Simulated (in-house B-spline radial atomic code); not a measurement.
Orbital energies and mean radii along the 1-electron series, configuration 1s1. The effective charge is n√(-2ε), a non-relativistic measure. Computed with a B-spline radial code for spherical atoms: non-relativistic Hartree-Fock, average of the configuration, point nuclei.

For ions that NIST doesn't list, the configuration is carried over from the isoelectronic series.

This level leaves out relativity, spin-orbit splitting included, which matters for heavy ions.

```tsv
ion	Z	energy of 1s (Eh)	mean radius of 1s (bohr)	effective charge of 1s
Cf97+	98	-4802	0.015306	98
Es98+	99	-4900.5	0.015152	99
Fm99+	100	-5000	0.015	100
Md100+	101	-5100.5	0.014851	101
No101+	102	-5202	0.014706	102
Lr102+	103	-5304.5	0.014563	103
Rf103+	104	-5408	0.014423	104
Db104+	105	-5512.5	0.014286	105
Sg105+	106	-5618	0.014151	106
Bh106+	107	-5724.5	0.014019	107
Hs107+	108	-5832	0.013889	108
Mt108+	109	-5940.5	0.013761	109
Ds109+	110	-6050	0.013636	110
Rg110+	111	-6160.5	0.013514	111
Cn111+	112	-6272	0.013393	112
Fl113+	114	-6498	0.013158	114
Mc114+	115	-6612.5	0.013043	115
Lv115+	116	-6728	0.012931	116
Ts116+	117	-6844.5	0.012821	117
Og117+	118	-6962	0.012712	118
```

Q: How does the screening of 1s change?

A: Z less the effective charge goes from 0.00 at Z = 98 to 0.00 at Z = 118.

Timing: 20 timed runs behind this took 0.01 to 0.04 s of wall time each (median 0.02 s), on one thread (processor not recorded).
